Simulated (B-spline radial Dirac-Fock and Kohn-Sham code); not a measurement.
# Compton profile of Fm⁷⁸⁺

System: the Fm⁷⁸⁺ ion, 1s2 2s2 2p6 3s2 3p6 3d4.

Input file task.json (cfg lists n, l and occupation; rrms is the nuclear radius in fm):

```json
{"items": [{
  "Z": 100,
  "q": 78,
  "cfg": [[1, 0, 2], [2, 0, 2], [2, 1, 6], [3, 0, 2], [3, 1, 6], [3, 2, 4]],
  "A": 257,
  "rrms": 5.8852,
  "do": ["scatter"],
  "s": [0.0, 0.05, 0.1, 0.15, 0.2, 0.25, 0.3, 0.35, 0.4, 0.45, 0.5, 0.6, 0.7, 0.8, 0.9, 1.0, 1.1, 1.2, 1.4, 1.6, 1.8, 2.0, 2.5, 3.0, 3.5, 4.0, 5.0, 6.0],
  "pz": [0, 0.1, 0.14, 0.19, 0.25, 0.35, 0.47, 0.65, 0.88, 1.2, 1.6, 2.3, 3.1, 4.2, 5.7, 7.8, 11.0, 15.0, 20.0, 27.0, 37.0],
  "hv_scatter": [1000, 8047.8, 10000, 17479.3, 100000, 200000, 500000, 1000000]
}]}
```

Command: `python xray_run.py task.json out`

The computed values come from a B-spline atomic structure program: the impulse approximation on Dirac-Fock densities. pz is in atomic units of momentum; subshell profiles are per electron, for a selection of subshells; open shells are spread over both j values by their weights.

| pz | J total | J 2s1/2 | J 3p1/2 | J 3d3/2 | J 3d5/2 |
| --- | --- | --- | --- | --- | --- |
| 0 | 0.4989 | 0.0232 | 0.0282 | 0.0203 | 0.0211 |
| 1.2 | 0.4971 | 0.0232 | 0.0282 | 0.0203 | 0.0211 |
| 1.6 | 0.4957 | 0.0231 | 0.0282 | 0.0203 | 0.0211 |
| 2.3 | 0.4923 | 0.0230 | 0.0282 | 0.0203 | 0.0211 |
| 3.1 | 0.4870 | 0.0227 | 0.0281 | 0.0203 | 0.0211 |
| 4.2 | 0.4769 | 0.0223 | 0.0280 | 0.0203 | 0.0211 |
| 5.7 | 0.4585 | 0.0216 | 0.0275 | 0.0203 | 0.0210 |
| 7.8 | 0.4241 | 0.0202 | 0.0260 | 0.0202 | 0.0209 |
| 11 | 0.3587 | 0.0177 | 0.0218 | 0.0195 | 0.0201 |
| 15 | 0.2737 | 0.0141 | 0.0146 | 0.0173 | 0.0175 |
| 20 | 0.1898 | 0.00972 | 0.00690 | 0.0129 | 0.0127 |
| 27 | 0.1196 | 0.00506 | 0.00203 | 0.00681 | 0.00638 |
| 37 | 0.06797 | 0.00171 | 0.00112 | 0.00221 | 0.00191 |

J(0) = 0.4989. The 3p3/2 subshell gives the largest part, 25 %.

Mean momentum ⟨p⟩ by subshell (a.u.): 1s1/2 132, 2s1/2 47.2, 2p1/2 60.6, 2p3/2 46.0, 3s1/2 24.2, 3p1/2 28.5, 3p3/2 24.4, 3d3/2 29.0, 3d5/2 27.8.
